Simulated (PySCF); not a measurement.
# How the electrostatic solvation energy scales with the dielectric constant

System: H3NOSi (SMILES N[Si]O), singlet, geometry from GFN2-xTB. Level: PySCF with PBE0/6-31+G*. Sums are taken with unrounded values, so a last digit can differ.

IEF-PCM at a fixed geometry gives E(solvent) - E(gas) = -8.21 kcal/mol in dimethylsulfoxide (ε = 46.826). Other solvents: dichloromethane (ε = 8.93), tetrahydrofuran (ε = 7.4257).

### Question
Estimate the other solvents by scaling with f(ε) = (ε - 1)/(2ε + 1) (Onsager, for a dipole).

### Answer
f = 0.4842 for dimethylsulfoxide; each estimate is -8.21 × f(ε)/0.4842.
| solvent | f(ε) | estimate (kcal/mol) | IEF-PCM run (kcal/mol) |
|---|---|---|---|
| dichloromethane | 0.4205 | -7.13 | -6.95 |
| tetrahydrofuran | 0.4054 | -6.88 | -6.66 |
The scaling leaves out higher multipoles, the cavity's shape and the solute's polarisation. Cavity and dispersion terms are in neither column.
